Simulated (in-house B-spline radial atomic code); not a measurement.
Binding energies in Rn⁺

NIST's tabulated ground configuration is [Xe] 4f14 5d10 6s2 6p5; each binding energy is the energy of the ion with one electron taken from that subshell, relaxed, less that of the parent. Level of theory: Dirac-Hartree-Fock, average of configuration, Fermi nucleus of rms radius 5.6915 fm; calculated with an all-electron radial atomic-structure program (B-spline basis). Energies include first-order Breit, QED and recoil terms.

```tsv
subshell	X-ray name	binding energy (eV)	-ε (eV)	relaxation (eV)
1s	K	98408.3	99089.1	99.0
2s	L1	18071.6	18208.4	59.4
3s	M1	4499.7	4549.2	33.4
3d3/2	M4	3031.3	3072.6	35.5
4s	N1	1115.2	1133.7	14.8
4d3/2	N4	581.6	595.9	13.5
4d5/2	N5	552.4	565.7	13.0
4f5/2	N6	246.6	259.7	13.4
4f7/2	N7	239.8	252.5	13.2
5s	O1	232.4	238.3	5.2
5d3/2	O4	65.53	69.01	3.51
5d5/2	O5	61.08	64.32	3.33
6s	P1	36.68	37.61	0.83
6p	-	19.78	20.35	0.56
```

Relaxation = -ε minus the binding energy without Breit, QED and recoil terms.

Emission lines follow as differences of binding energies, with λ = 12398.42 eV·Å / E:

```tsv
line	holes	energy (eV)	wavelength (Å)
M4-N6	3d3/2 → 4f5/2	2784.7	4.4523
```

(1) What does it cost to remove both a 4f5/2 and a 5d5/2 electron?

(2) What does it cost to remove both a 5s and a 6p electron?

(3) What does it cost to remove both a 1s and a 6p electron?

## Answers

(1) 326.31 eV, which is 18.63 eV more than the two single binding energies together.

(2) 263.31 eV, which is 11.09 eV more than the two single binding energies together.

(3) 98439 eV, which is 11.42 eV more than the two single binding energies together.

Cost: 37 timed runs behind this needed 1.6 to 2.3 s of wall time each (median 1.8 s), on one thread (processor not recorded).
